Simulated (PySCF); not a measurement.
GaP, triplet, at a GFN2-xTB geometry (such geometries of metal compounds can be far from the true shape).

PySCF was given this input:
```python
from pyscf import gto, scf, mcscf
import numpy

mol = gto.Mole()
mol.atom = '''
    Ga   -0.000000   -0.000000   -0.746693
    P     0.000000    0.000000    1.543165
'''
mol.basis = 'def2-svp'
mol.charge = 0
mol.spin = 2
mol.verbose = 3
mol.build()

mf = scf.ROHF(mol)
mf.kernel()
mc = mcscf.CASSCF(mf, 4, 4)
mc.kernel()
occ = numpy.linalg.eigvalsh(mc.fcisolver.make_rdm1(mc.ci, mc.ncas, mc.nelecas))[::-1]
ss = mc.fcisolver.spin_square(mc.ci, mc.ncas, mc.nelecas)[0]
print('natural occupations', occ.round(4), ' <S^2>', round(ss, 4))
```

Give the total energy at the level CASSCF(4,4)/def2-SVP (PySCF).

-2263.610111 Ha

What is the computed SCF-reference Mulliken (on the basis functions themselves) charges in atom order (CASSCF(4,4)/def2-SVP)?

Ga1 0.27, P2 -0.27

Give the number of basis functions at the level CASSCF(4,4)/def2-SVP.

50

These values belong to the state on which the SCF converged, which isn't shown to be the lowest.
